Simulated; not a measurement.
Values are calculated unless marked as measured or tabulated.
Fm LXXXVI, configuration [Ne] 3s2 3p3 (the NIST ground configuration).

Code: a radial shooting solver on a logarithmic mesh with Libxc functionals. Model: non-relativistic Kohn-Sham, LDA (Slater exchange, Perdew-Wang correlation), spin-unpolarised, spherical densities, point nucleus; relativity is left out, which matters for an element this heavy.

Energy parts (hartree):
| part | energy |
|---|---|
| total | -21405.5718 |
| kinetic | 21403.8871 |
| electron-nucleus | -44145.4359 |
| Hartree | 1524.1924 |
| exchange-correlation | -188.2154 |

Orbitals (lengths in bohr, moments of r in powers of bohr; <r^-3> diverges for s and p1/2):
orbital	occ.	eigenvalue (hartree)	<r^-3>	<r^4>	<r>
1s	2	-4687.150	-	2.339e-07	0.01511
2s	2	-1060.014	-	0.00003408	0.06235
2p	6	-1040.906	37280	0.00002087	0.05248
3s	2	-445.1630	-	0.0008200	0.1450
3p	3	-437.8213	10140	0.0006784	0.1360

The highest occupied level is 3p at -11913.7 eV. For comparison, the ionisation energy in NIST's Atomic Spectra Database is 12390 eV (theoretical). In exact Kohn-Sham theory the highest level is minus the ionisation energy, but local and semilocal functionals leave it too shallow, through self-interaction and a potential that decays too fast; potentials with the right tail come closer. Virial ratio -V/T = 2.00008. The density falls to 0.001 e/bohr^3 at r = 0.43 bohr. The electron density at the nucleus is 7.221e+05 e/bohr^3. Summed over all electrons, <r^2> = 0.1412 bohr^2, which gives a Langevin (diamagnetic) susceptibility term of -0.112 x 10^-6 cm^3/mol.

Beside tabulated values, note that spin-unpolarised runs miss the spin-polarisation part of the exchange energy of open shells.

The run behind this took 0.05 s (wall time) on one thread (processor not recorded).
